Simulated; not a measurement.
Two isomers of C4H3F3: A = `FC1=C[C@H](F)[C@H]1F`, B = `FC1=CCC1(F)F`.

Calculated with an electronic-structure code (gas phase, PBE0-D4/def2-TZVP geometries, no zero-point term in ΔE). CBS: MP2 limit from def2 TZ/QZ plus the TZ coupled-cluster correction, frozen cores. Functionals use def2-TZVPP. B3LYP here is the variant with VWN-RPA as its local correlation; programs differ in this.

**Question.** Which is lower in electronic energy at CCSD(T)/CBS, and by how much? (Estimate.)

**Answer.** The calculation gave: B, by 22.9 kJ/mol.

**Question.** Give E(B) − E(A) in kJ/mol with CCSD/def2-TZVPP, B2PLYP, LDA (SPW92), BLYP-D4, MP2/def2-TZVPP, r2SCAN-D4, B3LYP. (Estimate.)

**Answer.** The calculation gave: CCSD/def2-TZVPP -23.4, B2PLYP -20.7, LDA (SPW92) -25.8, BLYP-D4 -18.2, MP2/def2-TZVPP -23.3, r2SCAN-D4 -24.2, B3LYP -19.0. None reverses the order clearly.

**Question.** Does the order hold for the free energy at 298.15 K (harmonic terms from PBE0-D4)? (Best estimate.)

**Answer.** Computed: Yes: G(B) − G(A) = -23.1 kJ/mol.

Largest T1 diagnostic: 0.012.

Leaving LDA and LC-ωPBE aside and taking each functional with its dispersion term where it has one, the values, not all of them listed here, spread over 6.5 kJ/mol, from r2SCAN0-D4 to BLYP-D4. LDA lies −5.0 kJ/mol from PBE without D4. At CCSD(T), def2-SVP lies −8.1 kJ/mol from the extrapolated value and def2-TZVPP −1.0 kJ/mol.

Wall times of runs on species here (10 atoms): LC-wPBE/def2-TZVPP single point, 2.2 s; r2SCAN0-D4/def2-TZVPP single point (2 runs), 4 to 5.5 s each; CCSD(T)/def2-SVP single point (2 runs), 9 to 12 s each; CCSD(T)/def2-TZVPP single point (2 runs), 4.1 to 5.6 min each. They ran on 4 threads of Arm Neoverse V1 or Arm Neoverse V2. The hosts were shared, and the program was a development build.
